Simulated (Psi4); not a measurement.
Psi4 was given this input:
```
memory 2 GB

molecule mol {
-1 2
C     1.108600   -0.015082   -0.127974
N     0.446255    1.134896   -0.131998
C    -0.836013    0.767749    0.127976
N    -0.932324   -0.667263    0.223836
N     0.406329   -1.137322    0.037286
H     2.183554   -0.057828   -0.260508
H    -1.689767    1.352269   -0.194310
H    -1.571138   -1.122620   -0.449055
}

set {
  basis 6-311g**
  reference uks
}

energy('wb97x')
print_variables()
```

**Question.** What is the computed total energy (WB97X/6-311G** (Psi4))?

**Answer.** -242.1830 Eh

**Question.** Estimate the nuclear repulsion energy that WB97X/6-311G** returns for this input.

**Answer.** 161.7827 Eh

**Question.** Estimate the number of basis functions that WB97X/6-311G** returns for this input.

**Answer.** 108

**Question.** Estimate the <S^2> that WB97X/6-311G** returns for this input.

**Answer.** 0.770

A gas-phase anion may not be bound at this level; its values then depend on the basis.

These values belong to the state on which the SCF converged, which isn't shown to be the lowest.
